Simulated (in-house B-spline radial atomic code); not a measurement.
Radial electron density of Md VI (Md5+), [Rn] 5f10. Computed with a B-spline radial code for spherical atoms: scalar-relativistic (X2C) TPSSh, spin-polarised, spherical fractional occupations, Fermi nucleus of rms radius 5.89206 fm.

Caution: exact exchange at fractional occupations of open shells leaves self-interaction of up to several eV.

One-electron X2C: radii and densities carry no picture-change correction, so inner-shell <1/r> comes out high (for 1s by about 2 % at Z = 33, 5 % at 54, 10 % at 75, 30 % at 118) and <r> low.

Columns: r (bohr), 4πr²n(r) (electrons per bohr), bar.

```
0.000198    11.67 ###
0.000246    15.04 ###
0.000305    19.15 ####
0.000378    24.16 #####
 0.00047    30.35 #######
0.000583    37.78 ########
0.000723    46.66 ##########
0.000897     57.2 ############
 0.00111     69.3 ###############
 0.00138    83.37 ##################
 0.00172    99.13 #####################
 0.00213    115.4 #########################
 0.00264    131.7 ############################
 0.00328    146.8 ################################
 0.00407    158.7 ##################################
 0.00505    165.5 ####################################
 0.00626    165.7 ####################################
 0.00777    158.9 ##################################
 0.00965    146.9 ################################
   0.012    134.8 #############################
  0.0149    130.1 ############################
  0.0184    138.9 ##############################
  0.0229    162.5 ###################################
  0.0284    190.3 #########################################
  0.0352    204.9 ############################################
  0.0437    194.5 ##########################################
  0.0542    169.7 ####################################
  0.0673    160.4 ##################################
  0.0835      181 #######################################
   0.104    200.1 ###########################################
   0.129    177.3 ######################################
    0.16    136.3 #############################
   0.198    132.1 ############################
   0.246    149.9 ################################
   0.305      129 ############################
   0.379    79.26 #################
    0.47     55.1 ############
   0.583    53.41 ###########
   0.724    44.93 ##########
   0.898    30.79 #######
    1.11    20.65 ####
    1.38    12.92 ###
    1.72    6.171 #
    2.13    1.997 
    2.64     0.39 
    3.28  0.04098 
    4.07 0.001955 
    5.05 4.232e-05
```

On this grid the curve has 4 maxima, near 0.00626, 0.0352, 0.104, 0.246 bohr.

The 5f up radial function P(r) = rR(r), positive near the nucleus:

```json
{"r (bohr)": "0.0149", "P": "0.001151"}
{"r (bohr)": "0.0229", "P": "0.004946"}
{"r (bohr)": "0.0352", "P": "0.01959"}
{"r (bohr)": "0.0542", "P": "0.06867"}
{"r (bohr)": "0.0835", "P": "0.199"}
{"r (bohr)": "0.129", "P": "0.4341"}
{"r (bohr)": "0.198", "P": "0.5995"}
{"r (bohr)": "0.305", "P": "0.2977"}
{"r (bohr)": "0.47", "P": "-0.526"}
{"r (bohr)": "0.724", "P": "-1.099"}
{"r (bohr)": "1.11", "P": "-0.9019"}
{"r (bohr)": "1.72", "P": "-0.3939"}
{"r (bohr)": "2.64", "P": "-0.08608"}
{"r (bohr)": "4.07", "P": "-0.006302"}
```

The run behind this needed 0.86 s on one thread (processor not recorded).
